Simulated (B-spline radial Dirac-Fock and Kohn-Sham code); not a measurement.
**Electron momentum distribution of Mt³¹⁺: Compton profiles**

System: the Mt³¹⁺ ion in the configuration [Xe] 4f14 5d10 (predicted ground configuration).

The run's input, task.json:

```json
{"items": [{
  "Z": 109,
  "q": 31,
  "cfg": [[1, 0, 2], [2, 0, 2], [2, 1, 6], [3, 0, 2], [3, 1, 6], [3, 2, 10], [4, 0, 2], [4, 1, 6], [4, 2, 10], [4, 3, 14], [5, 0, 2], [5, 1, 6], [5, 2, 10]],
  "A": 277,
  "rrms": 6.0196,
  "do": ["scatter"],
  "s": [0.0, 0.09, 0.11, 0.14, 0.17, 0.21, 0.26, 0.32, 0.4, 0.49, 0.61, 0.75, 0.92, 1.13, 1.4, 1.72, 2.12, 2.62, 3.22, 3.97, 4.9, 6.04, 7.44],
  "pz": [0, 0.1, 0.2, 0.3, 0.4, 0.5, 0.6, 0.8, 1.0, 1.2, 1.4, 1.6, 1.8, 2.0, 2.5, 3.0, 4.0, 5.0, 7.0, 10.0, 15.0, 20.0, 30.0, 40.0, 60.0, 100.0],
  "hv_scatter": [2000, 8047.8, 10000, 17479.3, 100000, 200000, 500000, 1000000]
}]}
```

Command: `python xray_run.py task.json out`

Model: the impulse approximation on relativistic Hartree-Fock (Dirac-Fock) wave functions, averaged over the configuration. Program: a radial finite-basis atomic code. pz is in atomic units of momentum; subshell profiles are per electron, for a selection of subshells; open shells are spread over both j values by their weights.

```
 pz   J total   J 2p3/2   J 3p3/2   J 4f5/2   J 5d5/2
  0     3.904    0.0125    0.0306    0.0344    0.0905
0.4     3.896    0.0125    0.0306    0.0344    0.0905
0.5     3.891    0.0125    0.0306    0.0344    0.0905
0.6     3.885    0.0125    0.0306    0.0344    0.0905
0.8     3.870    0.0125    0.0306    0.0344    0.0905
  1     3.850    0.0125    0.0306    0.0344    0.0904
1.2     3.825    0.0125    0.0306    0.0344    0.0904
1.4     3.795    0.0125    0.0306    0.0344    0.0903
1.6     3.759    0.0125    0.0306    0.0344    0.0901
1.8     3.716    0.0125    0.0306    0.0344    0.0897
  2     3.668    0.0125    0.0305    0.0344    0.0892
2.5     3.517    0.0125    0.0305    0.0344    0.0865
  3     3.327    0.0125    0.0305    0.0344    0.0814
  4     2.871    0.0125    0.0303    0.0344    0.0633
  5     2.416    0.0125    0.0299    0.0342    0.0403
  7     1.799    0.0125    0.0283    0.0328    0.0112
 10     1.284    0.0123    0.0237    0.0269   0.00662
 15    0.6870    0.0119    0.0133    0.0134   0.00236
 20    0.4027    0.0110   0.00558   0.00521  0.000621
 30    0.1719   0.00812   0.00145  0.000671  0.000463
 40   0.08624   0.00519   0.00134  9.70e-05  0.000190
 60   0.02941   0.00172  0.000636  3.70e-06  2.12e-05
100  0.007611  0.000191  7.17e-05    < 1e-6    < 1e-6
```

J(0) = 3.904. The 5d5/2 subshell gives the largest part, 14 %.

Mean momentum ⟨p⟩ by subshell (a.u.): 1s1/2 163, 2s1/2 57.5, 2p1/2 73.4, 2p3/2 50.6, 3s1/2 27.1, 3p1/2 32.2, 3p3/2 25.5, 3d3/2 30.5, 3d5/2 28.9, 4s1/2 14.7, 4p1/2 16.6, 4p3/2 13.9, 4d3/2 15.8, 4d5/2 15.1, 4f5/2 16.9, 4f7/2 16.6, 5s1/2 8.22, 5p1/2 8.95, 5p3/2 7.87, 5d3/2 8.49, 5d5/2 8.21.

Values without a named source are computed, but for edge energies of neutral atoms, which are taken from tables.
